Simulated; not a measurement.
The numbers below are computed, except where a source is named.
The selenium ion Se15+, configuration [Ar] 3d1 (the NIST ground configuration).

Level of theory: Dirac Kohn-Sham, BP86, spin-unpolarised, spherical densities, point nucleus; open shells are shared between the two j in proportion to 2j + 1 (a radial shooting solver on a logarithmic mesh with Libxc functionals).

Energy parts (eV):
total: -63145.438
kinetic: 64765.668
electron-nucleus: -142521.219
Hartree: 16569.824
exchange-correlation: -1959.712

Orbitals (lengths in bohr, moments of r in powers of bohr):
\begin{tabular}{lrrrr}
orbital & occ. & eigenvalue (eV) & <r> & <r^2> \\ \hline
1s1/2 & 2 & -13013.86 & 0.04409 & 0.002617 \\
2s1/2 & 2 & -2120.523 & 0.1947 & 0.04469 \\
2p1/2 & 2 & -1956.580 & 0.1677 & 0.03445 \\
2p3/2 & 4 & -1914.602 & 0.1714 & 0.03586 \\
3s1/2 & 2 & -648.5027 & 0.5161 & 0.3034 \\
3p1/2 & 2 & -592.4088 & 0.5067 & 0.2965 \\
3p3/2 & 4 & -584.3883 & 0.5134 & 0.3041 \\
3d3/2 & 0.4 & -494.2572 & 0.4726 & 0.2615 \\
3d5/2 & 0.6 & -492.7074 & 0.4746 & 0.2635 \\
4s1/2 & 0 & -297.3736 & 1.059 & 1.258 \\
4p1/2 & 0 & -276.2945 & 1.078 & 1.312 \\
4p3/2 & 0 & -273.8352 & 1.088 & 1.336 \\
\end{tabular}

The highest occupied level is 3d5/2 at -492.71 eV. Summed over all electrons, <r^2> = 2.986 bohr^2, which gives a Langevin (diamagnetic) susceptibility term of -2.36 x 10^-6 cm^3/mol. The density falls to 0.001 e/bohr^3 at r = 1.41 bohr.

The run behind this took 0.12 s of wall time on one thread (processor not recorded).
